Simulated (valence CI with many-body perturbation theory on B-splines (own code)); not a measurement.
# Which ion has this spectrum?

A relativistic CI+MBPT calculation for an atom or ion with 31 electrons gives these levels (× 10³ cm⁻¹):

```tsv
J	Parity	E	g
1/2	odd	0.00	0.65
1/2	even	1502.0	2.04
3/2	odd	5042.7	1.32
3/2	even	6352.4	1.62
5/2	even	6469.8	1.33
3/2	even	6616.4	1.01
1/2	even	6640.0	1.30
3/2	even	7268.2	0.80
3/2	odd	8109.6	1.31
5/2	even	8210.6	1.19
3/2	odd	8463.7	0.51
5/2	odd	8577.5	1.01
1/2	odd	8747.7	0.42
3/2	odd	8783.6	1.24
```

The energies are calculated, and their last digits are not significant.

Question: Which is it?
A. Rf73+
B. Lr72+
C. Sg75+
D. No71+

Answer: A. Rf73+, ground level (4s^2 4p1/2) J=1/2.

The run behind this took 3.2 min of wall time on one thread of Intel Xeon Platinum 8488C (Sapphire Rapids). The host was shared with other jobs, which can slow a run.
